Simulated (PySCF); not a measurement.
Two species compared at the same levels of theory.

First species: C₇H₁₃FOSi.
SMILES: `C=C(C)/C=C(\C)O[SiH2]CF`

Second species: C₅H₇ClO₂.
Numbering: `[CH2:1]=[C:2]([Cl:3])[O:4][C:5](=[O:6])[CH2:7][CH3:8]` (hydrogens: H9, H10 on C1; H11, H12 on C7; H13, H14, H15 on C8)

Levels: PBE0/pcSseg-1 for dipole moment, HOMO energy, LUMO energy and HOMO–LUMO gap; GFN2-xTB for rotational constant A and rotational constant C. Geometries: GFN2-xTB. Each structure is a single optimised conformer of the isolated species, non-relativistic unless stated. Electronic properties by PySCF.

Dipoles, sizes and rotational constants follow the conformer. The torsions of the flexible species, by atom-mapped SMILES:
- `[CH2:1]=[C:2]([CH3:3])/[CH:4]=[C:5](\[CH3:6])[O:7][SiH2:8][CH2:9][F:10]`: C1–C2–C4–C5 -177°, C4–C5–O7–Si8 4°, C5–O7–Si8–C9 66°, O7–Si8–C9–F10 169°
- `[CH2:1]=[C:2]([Cl:3])[O:4][C:5](=[O:6])[CH2:7][CH3:8]`: C1–C2–O4–C5 -11°, C2–O4–C5–O6 0°, O4–C5–C7–C8 156°

Values for the first species:

| Item | Value |
| --- | --- |
| Dipole moment | 2.38 D |
| HOMO energy | -6.12 eV |
| LUMO energy | -0.52 eV |
| HOMO–LUMO gap | 5.60 eV |
| Rotational constant A | 1.767 GHz |
| Rotational constant C | 0.437 GHz |

(1) Estimate the same properties for the second species, and the change in each.

Results:

(1) 
| property | first | second | second less first |
| --- | --- | --- | --- |
| dipole moment | 2.38 D | 1.44 D | -0.94 D |
| HOMO energy | -6.12 eV | -7.46 eV | -1.34 eV |
| LUMO energy | -0.52 eV | -0.70 eV | -0.18 eV |
| HOMO–LUMO gap | 5.60 eV | 6.76 eV | +1.16 eV |
| rotational constant A | 1.767 GHz | 4.106 GHz | +2.339 GHz |
| rotational constant C | 0.437 GHz | 0.721 GHz | +0.284 GHz |

On the first: A dipole of 2.38 D is allowed in C1, and pure rotational transitions are dipole-allowed. In atomic units the dipole is 0.94 e·bohr (1 au = 2.5417 D).

On the second: A dipole of 1.44 D is allowed in C1, and pure rotational transitions are dipole-allowed. In atomic units the dipole is 0.57 e·bohr (1 au = 2.5417 D).

Run times: of two timed runs behind this (PBE0/pcSseg-1 NMR shielding; inputs of 15 to 23 atoms), the shorter needed 22 s of wall time and the longer 49 s, on one thread of Arm Neoverse V2 (where recorded). Some hosts were shared with other jobs.
